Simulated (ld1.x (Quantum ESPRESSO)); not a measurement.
Scattering properties, PAW potential for cobalt

cobalt (Co), PAW, made with ld1.x (Quantum ESPRESSO) 7.5 (PBE, scalar-relativistic). Core [Ne], reference 3s2 3p6 3d7 4s1 4p1. Waves: 3s (bound): rcut 1.50, rcutus 1.65 bohr; 4s (bound): rcut 1.50, rcutus 1.65 bohr; 3p (bound): rcut 1.10, rcutus 1.20 bohr; 4p (bound): rcut 1.10, rcutus 1.20 bohr; 3d (bound): rcut 0.70, rcutus 0.90 bohr; 3d channel at 0.1 Ry: rcut 0.70, rcutus 0.90 bohr. Local part: all-electron potential smoothed inside 1.40 bohr (lloc = -1). Core correction: a·sin(br)/r model core, default radius (ld1.x builds one for every PAW set, though the input has nlcc=.false.). Augmentation charge: BESSEL, radius 0.70 bohr.

The phase is arctan(r·u′/u) with u = r·R(r), unwrapped; energies in Ry, scanned from -10 to 5 Ry. A pole is an energy at which the radial function vanishes at the test radius. The pseudo phase is shifted by a multiple of π to meet the all-electron one at the reference energy, and phase errors are pseudo minus all-electron; the curves can meet again beyond the range given. Levels narrower than the energy grid can be missing from the lists of poles.

| channel | radius (bohr) | reference energy (Ry) | poles, all-electron | poles, pseudo | unbroken range about the reference energy with phases within 0.05 rad | phase error 1 Ry above the reference energy (rad) |
| --- | --- | --- | --- | --- | --- | --- |
| s | 1.80 | -0.49 | -7.54 | -7.54 | the whole range | -0.000 |
| p | 1.80 | -0.16 | -4.75 | -4.74 | the whole range | -0.000 |
| d | 1.80 | -0.74 | -0.17 | -0.17 | the whole range | -0.000 |

The ghost test of this file was not conclusive. Its overlap operator is not positive definite in a basis up to 400 Ry (lowest eigenvalue s -0.16), so the file is unfit for use: the generalised eigenproblem breaks down once the basis is large enough, and its test numbers describe a broken file.

Phases in the p channel:

```json
{"E (Ry)": "-10.00", "all-electron": "1.378", "pseudo": "1.378"}
{"E (Ry)": "-9.76", "all-electron": "1.375", "pseudo": "1.375"}
{"E (Ry)": "-9.52", "all-electron": "1.371", "pseudo": "1.371"}
{"E (Ry)": "-9.28", "all-electron": "1.368", "pseudo": "1.368"}
{"E (Ry)": "-9.04", "all-electron": "1.364", "pseudo": "1.364"}
{"E (Ry)": "-8.80", "all-electron": "1.360", "pseudo": "1.360"}
{"E (Ry)": "-8.56", "all-electron": "1.356", "pseudo": "1.356"}
{"E (Ry)": "-8.32", "all-electron": "1.351", "pseudo": "1.351"}
{"E (Ry)": "-8.08", "all-electron": "1.346", "pseudo": "1.346"}
{"E (Ry)": "-7.84", "all-electron": "1.340", "pseudo": "1.340"}
{"E (Ry)": "-7.60", "all-electron": "1.333", "pseudo": "1.333"}
{"E (Ry)": "-7.36", "all-electron": "1.326", "pseudo": "1.326"}
{"E (Ry)": "-7.12", "all-electron": "1.317", "pseudo": "1.317"}
{"E (Ry)": "-6.88", "all-electron": "1.307", "pseudo": "1.307"}
{"E (Ry)": "-6.64", "all-electron": "1.295", "pseudo": "1.295"}
{"E (Ry)": "-6.40", "all-electron": "1.279", "pseudo": "1.279"}
{"E (Ry)": "-6.16", "all-electron": "1.256", "pseudo": "1.256"}
{"E (Ry)": "-5.92", "all-electron": "1.223", "pseudo": "1.223"}
{"E (Ry)": "-5.68", "all-electron": "1.165", "pseudo": "1.165"}
{"E (Ry)": "-5.44", "all-electron": "1.027", "pseudo": "1.027"}
{"E (Ry)": "-5.20", "all-electron": "0.346", "pseudo": "0.345"}
{"E (Ry)": "-4.96", "all-electron": "-1.302", "pseudo": "-1.301"}
{"E (Ry)": "-4.72", "all-electron": "-1.586", "pseudo": "-1.586"}
{"E (Ry)": "-4.48", "all-electron": "-1.675", "pseudo": "-1.675"}
{"E (Ry)": "-4.24", "all-electron": "-1.722", "pseudo": "-1.722"}
{"E (Ry)": "-4.00", "all-electron": "-1.751", "pseudo": "-1.751"}
{"E (Ry)": "-3.76", "all-electron": "-1.774", "pseudo": "-1.774"}
{"E (Ry)": "-3.52", "all-electron": "-1.792", "pseudo": "-1.792"}
{"E (Ry)": "-3.28", "all-electron": "-1.809", "pseudo": "-1.809"}
{"E (Ry)": "-3.04", "all-electron": "-1.825", "pseudo": "-1.825"}
{"E (Ry)": "-2.80", "all-electron": "-1.840", "pseudo": "-1.840"}
{"E (Ry)": "-2.56", "all-electron": "-1.855", "pseudo": "-1.855"}
{"E (Ry)": "-2.32", "all-electron": "-1.871", "pseudo": "-1.871"}
{"E (Ry)": "-2.08", "all-electron": "-1.887", "pseudo": "-1.887"}
{"E (Ry)": "-1.84", "all-electron": "-1.905", "pseudo": "-1.905"}
{"E (Ry)": "-1.60", "all-electron": "-1.924", "pseudo": "-1.924"}
{"E (Ry)": "-1.36", "all-electron": "-1.946", "pseudo": "-1.946"}
{"E (Ry)": "-1.12", "all-electron": "-1.969", "pseudo": "-1.969"}
{"E (Ry)": "-0.88", "all-electron": "-1.996", "pseudo": "-1.996"}
{"E (Ry)": "-0.64", "all-electron": "-2.027", "pseudo": "-2.027"}
{"E (Ry)": "-0.40", "all-electron": "-2.063", "pseudo": "-2.063"}
{"E (Ry)": "-0.16", "all-electron": "-2.106", "pseudo": "-2.106"}
{"E (Ry)": "0.08", "all-electron": "-2.156", "pseudo": "-2.156"}
{"E (Ry)": "0.32", "all-electron": "-2.218", "pseudo": "-2.218"}
{"E (Ry)": "0.56", "all-electron": "-2.295", "pseudo": "-2.295"}
{"E (Ry)": "0.80", "all-electron": "-2.390", "pseudo": "-2.390"}
{"E (Ry)": "1.04", "all-electron": "-2.512", "pseudo": "-2.512"}
{"E (Ry)": "1.28", "all-electron": "-2.666", "pseudo": "-2.666"}
{"E (Ry)": "1.52", "all-electron": "-2.857", "pseudo": "-2.858"}
{"E (Ry)": "1.76", "all-electron": "-3.084", "pseudo": "-3.085"}
{"E (Ry)": "2.00", "all-electron": "-3.328", "pseudo": "-3.329"}
{"E (Ry)": "2.24", "all-electron": "-3.564", "pseudo": "-3.565"}
{"E (Ry)": "2.48", "all-electron": "-3.769", "pseudo": "-3.771"}
{"E (Ry)": "2.72", "all-electron": "-3.937", "pseudo": "-3.938"}
{"E (Ry)": "2.96", "all-electron": "-4.069", "pseudo": "-4.071"}
{"E (Ry)": "3.20", "all-electron": "-4.173", "pseudo": "-4.175"}
{"E (Ry)": "3.44", "all-electron": "-4.256", "pseudo": "-4.258"}
{"E (Ry)": "3.68", "all-electron": "-4.323", "pseudo": "-4.324"}
{"E (Ry)": "3.92", "all-electron": "-4.377", "pseudo": "-4.379"}
{"E (Ry)": "4.16", "all-electron": "-4.422", "pseudo": "-4.424"}
{"E (Ry)": "4.40", "all-electron": "-4.460", "pseudo": "-4.462"}
{"E (Ry)": "4.64", "all-electron": "-4.493", "pseudo": "-4.494"}
{"E (Ry)": "4.88", "all-electron": "-4.521", "pseudo": "-4.522"}
```

The run behind this took 2.6 s on one thread (processor not recorded).
